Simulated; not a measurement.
Program: an electronic-structure code.

Input file:

```yaml
crystal:
  periodic: [false, false, false]
  atoms:
    - { symbol: "N", position_ang: [-0.132202, 2.098737, 1.229353] }
    - { symbol: C, position_ang: [-0.627482, 0.967261, 0.451025] }
    - { symbol: Si, position_ang: [0.725721, -0.366198, 0.380162] }
    - { symbol: Si, position_ang: [0.103196, -2.071684, -1.108983] }
    - { symbol: Cl, position_ang: [-0.323073, -1.156713, -2.956417] }
    - { symbol: H, position_ang: [-0.876045, 2.785977, 1.355907] }
    - { symbol: H, position_ang: [0.593575, 2.581969, 0.699633] }
    - { symbol: H, position_ang: [-1.485974, 0.516141, 0.977639] }
    - { symbol: H, position_ang: [-0.978352, 1.197698, -0.576403] }
    - { symbol: H, position_ang: [2.004964, 0.236518, -0.127945] }
    - { symbol: H, position_ang: [0.978854, -0.951815, 1.737661] }
    - { symbol: H, position_ang: [1.180345, -3.082261, -1.356376] }
    - { symbol: H, position_ang: [-1.143226, -2.790429, -0.690456] }
basis:
  gaussian: { orbitals: cc-pVDZ }
hamiltonian:
  xc: pbe0
  dispersion: d4
neb:
  order_check: false
  images: 1
  f_tol: 0.05
  max_iterations: 8
  climbing: false
  final_atoms:
    - { symbol: "N", position: [-0.38221653, 2.26981037, 1.07391781] }
    - { symbol: C, position: [-0.70302269, 1.08306043, 0.2811338] }
    - { symbol: Si, position: [0.64496594, -0.27169264, 0.30101247] }
    - { symbol: Si, position: [0.11597891, -2.1153471, -1.0546413] }
    - { symbol: Cl, position: [-0.36221024, -1.34918948, -2.95526065] }
    - { symbol: H, position: [-0.19753251, 1.99974013, 2.04071652] }
    - { symbol: H, position: [0.49015695, 2.68203043, 0.73980907] }
    - { symbol: H, position: [-1.65536668, 0.65710136, 0.63879652] }
    - { symbol: H, position: [-0.89013597, 1.38301522, -0.76333934] }
    - { symbol: H, position: [1.93995225, 0.31409914, -0.18875278] }
    - { symbol: H, position: [0.86369827, -0.7405516, 1.71469175] }
    - { symbol: H, position: [1.24472729, -3.08218366, -1.24019194] }
    - { symbol: H, position: [-1.08869398, -2.8646916, -0.57309193] }
  initial_path: idpp
```

Launched with:

```bash
$ dft run input.yaml --threads 2 --pin off --max-ram 3072MiB --backend cpu --events-out ev --progress --plain --runs-dir out
```

Q: Does this input run?

A: The input was rejected before any iteration.

```
Error: 13 input errors — fix all and re-run
  1. invalid value for `neb.final_atoms`: atom 0 takes position alone, and under basis.gaussian position_ang alone
  2. invalid value for `neb.final_atoms`: atom 1 takes position alone, and under basis.gaussian position_ang alone
  3. invalid value for `neb.final_atoms`: atom 2 takes position alone, and under basis.gaussian position_ang alone
  4. invalid value for `neb.final_atoms`: atom 3 takes position alone, and under basis.gaussian position_ang alone
  5. invalid value for `neb.final_atoms`: atom 4 takes position alone, and under basis.gaussian position_ang alone
  6. invalid value for `neb.final_atoms`: atom 5 takes position alone, and under basis.gaussian position_ang alone
  7. invalid value for `neb.final_atoms`: atom 6 takes position alone, and under basis.gaussian position_ang alone
  8. invalid value for `neb.final_atoms`: atom 7 takes position alone, and under basis.gaussian position_ang alone
  9. invalid value for `neb.final_atoms`: atom 8 takes position alone, and under basis.gaussian position_ang alone
 10. invalid value for `neb.final_atoms`: atom 9 takes position alone, and under basis.gaussian position_ang alone
 11. invalid value for `neb.final_atoms`: atom 10 takes position alone, and under basis.gaussian position_ang alone
 12. invalid value for `neb.final_atoms`: atom 11 takes position alone, and under basis.gaussian position_ang alone
 13. invalid value for `neb.final_atoms`: atom 12 takes position alone, and under basis.gaussian position_ang alone
```

The PBE0-D4/cc-pVDZ path search behind this (13 atoms in its input) lasted 0.02 s of wall time on 2 threads of Intel Xeon Platinum 8488C (Sapphire Rapids). The host was shared, so the time is rough. The program was a development build.
